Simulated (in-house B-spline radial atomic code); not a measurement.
# V III (V2+): [Ar] 3d3

Computed with a B-spline radial code for spherical atoms: non-relativistic PBE0, spin-polarised, spherical fractional occupations, point nucleus.

Screening seen three ways: the hydrogenic charge with the same mean radius, Z_r = [3n² - l(l+1)]/(2<r>), the one with the same energy, Z_e = n√(-2ε), and Slater's rules. Values are occupation-weighted means over spin.

```csv
shell,electrons,ε (eV),<r> (bohr),Z_r,Z_e,Slater
1s,2,-5382,0.06704,22.38,19.89,22.70
2s,2,-625.66,0.3104,19.33,13.56,18.85
2p,6,-529.64,0.2748,18.20,12.48,18.85
3s,2,-90.33,0.9558,14.12,7.73,11.75
3p,6,-63.49,1.018,12.28,6.48,11.75
3d,3,-22.988,1.308,8.03,3.90,4.30
```

The least bound orbital is 3d up at -22.99 eV, and it is also the most diffuse (<r> = 1.308 bohr).

Caution: exact exchange at fractional occupations of open shells leaves self-interaction of up to several eV.

The run behind this took 0.24 s on one thread (processor not recorded).
